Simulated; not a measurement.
Born–Oppenheimer molecular dynamics of BClH4NO (8 atoms, charge 0, multiplicity 2). It starts at the highest image of a converged band, a first-order saddle point between two minima.

These are results of UKS B3LYP/def2-SVP, not measurements.

```yaml
ensemble: NVE (velocity Verlet)
time_step: 0.5 fs
steps_asked: 200
starting_velocities_drawn_for: 100 K
seed: 2959
```

First frame:

```xyz
8
Properties=species:S:1:pos:R:3
B 0.040 0.074 0.037
H 0.100 0.103 1.326
Cl 1.528 -0.074 -0.907
N -1.218 0.166 -0.524
H -2.039 0.228 0.070
H -1.404 0.181 -1.521
O -0.606 -0.285 2.499
H -0.248 -1.194 2.513
```

Q: What does the run give?

A: All steps were run.

```yaml
steps_done: 200
time_covered: 100 fs
mean_temperature_over_the_second_half: 388 K
spread_of_the_potential_energy_over_the_second_half: 19.4 meV per atom
mean_potential_energy_of_the_second_half_above_the_start: -28.1 meV per atom
```

The conserved energy stayed within 1.3 meV per atom of its start (net change -0.58 meV per atom), so the integration is sound. The kinetic energy rose, since the run started high on the potential surface and went downhill. It ends in pieces (BClH2N + H2O), so much of that is their flight and rotation, not heat. A run of 0.1 ps of so small a system gives no equilibrium averages.

Q: What happens to the structure?

A: Between its relaxed ends the band would form H2–O7 and break B1–H2. These pairs go: H2–O7 1.42 → 1.03 Å, B1–H2 1.29 → 2.36 Å. In the last frame they stand as after the step (other bonds may differ from the relaxed reactants and products). It ends as BClH2N + H2O. Pairs count as bonded within 1.25 times the sum of covalent radii (0.12 Å more for H–H). Another seed would give other details.

Q: How do temperature and energy run in time?

A: 
| time (fs) | T (K) | potential energy less start (eV) | conserved less start (meV/atom) |
| --- | --- | --- | --- |
| 0 | 100 | 0.000 | 0.00 |
| 3 | 89 | 0.009 | 0.03 |
| 6 | 124 | -0.018 | 0.06 |
| 9 | 344 | -0.190 | -0.04 |
| 12 | 98 | 0.004 | 0.36 |
| 15 | 480 | -0.297 | -0.33 |
| 18 | 120 | -0.015 | 0.07 |
| 21 | 237 | -0.106 | 0.09 |
| 24 | 365 | -0.210 | -0.60 |
| 27 | 567 | -0.369 | -0.79 |
| 30 | 140 | -0.030 | 0.13 |
| 33 | 364 | -0.205 | 0.01 |
| 36 | 227 | -0.097 | 0.22 |
| 39 | 566 | -0.365 | -0.44 |
| 42 | 123 | -0.017 | 0.11 |
| 45 | 476 | -0.293 | -0.14 |
| 48 | 118 | -0.007 | 0.83 |
| 51 | 480 | -0.297 | -0.21 |
| 54 | 116 | -0.011 | 0.17 |
| 57 | 606 | -0.401 | -1.03 |
| 60 | 553 | -0.360 | -1.04 |
| 63 | 198 | -0.075 | 0.17 |
| 66 | 508 | -0.318 | -0.19 |
| 69 | 145 | -0.027 | 0.96 |
| 72 | 446 | -0.269 | -0.11 |
| 75 | 275 | -0.134 | 0.14 |
| 78 | 273 | -0.134 | 0.04 |
| 81 | 624 | -0.411 | -0.60 |
| 84 | 181 | -0.061 | 0.24 |
| 87 | 504 | -0.321 | -1.02 |
| 90 | 668 | -0.449 | -1.06 |
| 93 | 116 | -0.010 | 0.28 |
| 96 | 658 | -0.443 | -1.27 |
| 99 | 603 | -0.400 | -1.26 |

The run took 9.3 min on 2 threads of Arm Neoverse V1, with other jobs on the host, peak memory 0.2 GiB.
